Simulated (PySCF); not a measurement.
A series of related molecules.

All values: wB97X-D/def2-SVPD (PySCF) at GFN2-xTB geometries, gas phase, one conformer each. Core orbitals are frozen in the response; Δα² is half the sum of the squared differences of the principal polarisabilities.

(1) Rank by polarisability anisotropy Δα, lowest first.
A. `FC1=C[SiH2][C@@H]1Cl`
B. `[CH3:1][CH2:2][O:3][C:4]1=[CH:5][SiH2:6][C@H:7]1[Cl:8]` with C1–C2–O3–C4 -174°, C2–O3–C4–C5 180°
C. `[CH3:1][CH2:2][C:3]1=[CH:4][SiH2:5][C@@H:6]1[Cl:7]` with C1–C2–C3–C4 -111°
D. `[C@H]1([SiH2]C=C1C#C)Cl`
E. `[O:1]=[CH:2][C:3]1=[CH:4][SiH2:5][C@H:6]1[Cl:7]` with O1–C2–C3–C4 170°
F. `[Cl:1][CH:2]([Cl:3])[C:4]1=[CH:5][SiH2:6][C@H:7]1[Cl:8]` with Cl1–C2–C4–C5 107°

(2) Rank by dipole moment, highest first.
A. `[CH3:1][CH2:2][C:3]1=[CH:4][SiH2:5][C@@H:6]1[Cl:7]` with C1–C2–C3–C4 -111°
B. `N#CC1=C[SiH2][C@@H]1Cl`
C. `[F:1][CH:2]([F:3])[C:4]1=[CH:5][SiH2:6][C@H:7]1[Cl:8]` with F1–C2–C4–C5 116°
D. `[O:1]=[CH:2][C:3]1=[CH:4][SiH2:5][C@H:6]1[Cl:7]` with O1–C2–C3–C4 170°
E. `FC1=C[SiH2][C@@H]1Cl`
F. `[N:1]#[C:2][CH2:3][C:4]1=[CH:5][SiH2:6][C@@H:7]1[Cl:8]` with C2–C3–C4–C5 -109°

Results:

(1) A (3.58 Å³), F (3.87 Å³), C (4.47 Å³), E (5.43 Å³), B (6.31 Å³), D (8.30 Å³).

(2) B (5.04 D), D (4.55 D), F (3.85 D), E (2.89 D), C (2.52 D), A (2.25 D).

All values together:

```csv
SMILES,change,formula,μ (D),HOMO (eV),LUMO (eV),α (Å³),Δα (Å³),electrons,α per electron (Å³)
Cl[C@H]1C=C[SiH2]1,parent,C3H5ClSi,2.33,-9.52,1.10,10.76,3.58,54,0.199
ClCC1=C[SiH2][C@H]1Cl,H on C replaced by CH2Cl,C4H6Cl2Si,2.36,-9.69,0.56,14.65,4.51,78,0.188
FC(F)C1=C[SiH2][C@H]1Cl,H on C replaced by CHF2,C4H5ClF2Si,2.52,-9.88,0.56,12.66,3.90,78,0.162
ClC(Cl)C1=C[SiH2][C@H]1Cl,H on C replaced by CHCl2,C4H5Cl3Si,2.34,-9.86,0.29,16.54,3.87,94,0.176
N#CC1=C[SiH2][C@@H]1Cl,H on C replaced by CN,C4H4ClNSi,5.04,-10.08,-0.43,13.14,6.33,66,0.199
CCC1=C[SiH2][C@@H]1Cl,H on C replaced by C2H5,C5H9ClSi,2.25,-9.39,1.29,14.40,4.47,70,0.206
N#CCC1=C[SiH2][C@@H]1Cl,H on C replaced by CH2CN,C5H6ClNSi,3.85,-9.88,0.65,14.48,3.93,74,0.196
C=CCC1=C[SiH2][C@H]1Cl,H on C replaced by allyl,C6H9ClSi,2.19,-9.36,1.06,16.11,6.31,76,0.212
FC1=C[SiH2][C@@H]1Cl,H on C replaced by F,C3H4ClFSi,2.89,-9.81,1.06,10.81,3.58,62,0.174
CCOC1=C[SiH2][C@H]1Cl,H on C replaced by OC2H5,C5H9ClOSi,1.59,-8.71,1.46,15.29,6.31,78,0.196
O=CC1=C[SiH2][C@H]1Cl,H on C replaced by CHO,C4H5ClOSi,4.55,-9.50,-0.67,13.03,5.43,68,0.192
C#CC1=C[SiH2][C@H]1Cl,H on C replaced by ethynyl,C5H5ClSi,2.19,-9.26,0.16,14.48,8.30,66,0.219
```

Conformers: `[Cl:1][CH2:2][C:3]1=[CH:4][SiH2:5][C@H:6]1[Cl:7]` with Cl1–C2–C3–C4 105°; `[F:1][CH:2]([F:3])[C:4]1=[CH:5][SiH2:6][C@H:7]1[Cl:8]` with F1–C2–C4–C5 116°; `[Cl:1][CH:2]([Cl:3])[C:4]1=[CH:5][SiH2:6][C@H:7]1[Cl:8]` with Cl1–C2–C4–C5 107°; `[CH3:1][CH2:2][C:3]1=[CH:4][SiH2:5][C@@H:6]1[Cl:7]` with C1–C2–C3–C4 -111°; `[N:1]#[C:2][CH2:3][C:4]1=[CH:5][SiH2:6][C@@H:7]1[Cl:8]` with C2–C3–C4–C5 -109°; `[CH2:1]=[CH:2][CH2:3][C:4]1=[CH:5][SiH2:6][C@H:7]1[Cl:8]` with C1–C2–C3–C4 115°, C2–C3–C4–C5 115°; `[CH3:1][CH2:2][O:3][C:4]1=[CH:5][SiH2:6][C@H:7]1[Cl:8]` with C1–C2–O3–C4 -174°, C2–O3–C4–C5 180°; `[O:1]=[CH:2][C:3]1=[CH:4][SiH2:5][C@H:6]1[Cl:7]` with O1–C2–C3–C4 170°.

Q: Give the shifts from the parent, `Cl[C@H]1C=C[SiH2]1`.

A: 
```
                   SMILES  change in μ (D)  change in HOMO (eV)  change in LUMO (eV)  change in mean α (Å³)
    ClCC1=C[SiH2][C@H]1Cl            +0.03                -0.17                -0.54                  +3.89
  FC(F)C1=C[SiH2][C@H]1Cl            +0.19                -0.36                -0.54                  +1.90
ClC(Cl)C1=C[SiH2][C@H]1Cl            +0.01                -0.34                -0.81                  +5.78
   N#CC1=C[SiH2][C@@H]1Cl            +2.71                -0.56                -1.53                  +2.38
    CCC1=C[SiH2][C@@H]1Cl            -0.08                +0.13                +0.19                  +3.64
  N#CCC1=C[SiH2][C@@H]1Cl            +1.52                -0.36                -0.45                  +3.72
   C=CCC1=C[SiH2][C@H]1Cl            -0.14                +0.16                -0.04                  +5.35
     FC1=C[SiH2][C@@H]1Cl            +0.56                -0.29                -0.04                  +0.05
    CCOC1=C[SiH2][C@H]1Cl            -0.74                +0.81                +0.36                  +4.53
    O=CC1=C[SiH2][C@H]1Cl            +2.22                +0.02                -1.77                  +2.27
    C#CC1=C[SiH2][C@H]1Cl            -0.14                +0.26                -0.94                  +3.72
```

Q: How closely does the mean polarisability follow the number of electrons in this set?

A: The correlation coefficient is 0.80; α per electron runs from 0.162 to 0.219 Å³.

Timing: 12 timed runs behind this (TDDFT wB97X-D/def2-SVPD; inputs of 10 to 17 atoms) took 17 to 84 s of wall time each (median 46 s), on one thread of various Arm Neoverse and Intel Xeon processors. The hosts were shared with other jobs, which can slow a run.
